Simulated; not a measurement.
Pt76+, 2 electrons, occupied as [He] (the NIST ground configuration). All-electron calculation, scalar-relativistic Kohn-Sham, PW91, spin-unpolarised, spherical densities, finite nucleus; Fermi nuclear charge, rms radius 5.427 fm. Program: a radial shooting solver on a logarithmic mesh with Libxc functionals.

Radial electron density D(r) = 4 pi r^2 rho(r):

```
   r/bohr * D(r) (the largest magnitude, 91.7, reaches the edge; | marks zero)
 0.001247 |      *
 0.001351 |       *
 0.001452 |        *
  0.00156 |         *
  0.00169 |          *
 0.001816 |           *
 0.001952 |            *
 0.002097 |             *
 0.002272 |               *
 0.002442 |                *
 0.002624 |                  *
  0.00282 |                    *
 0.003055 |                      *
 0.003283 |                        *
 0.003528 |                          *
 0.003791 |                            *
 0.004107 |                               *
 0.004413 |                                 *
 0.004743 |                                   *
 0.005138 |                                      *
 0.005521 |                                        *
 0.005934 |                                           *
 0.006377 |                                             *
 0.006908 |                                               *
 0.007423 |                                                 *
 0.007978 |                                                   *
 0.008573 |                                                    *
 0.009287 |                                                     *
 0.009981 |                                                      *
  0.01073 |                                                      *
  0.01162 |                                                      *
  0.01249 |                                                     *
  0.01342 |                                                   *
  0.01442 |                                                 *
  0.01562 |                                               *
  0.01679 |                                            *
  0.01804 |                                         *
  0.01939 |                                     *
    0.021 |                                 *
  0.02257 |                             *
  0.02426 |                         *
  0.02607 |                     *
  0.02824 |                 *
  0.03035 |              *
  0.03261 |           *
  0.03533 |        *
  0.03796 |     *
   0.0408 |    *
  0.04384 |  *
   0.0475 | *
  0.05104 |*
  0.05485 |*
  0.05895 |*
  0.06386 *
  0.06862 *
```

D(r) has 1 maximum, at r = 0.0106 bohr.

Time and hardware: the run behind this took 0.04 s on one thread of Arm Neoverse N1. The host was shared, so the time is rough.
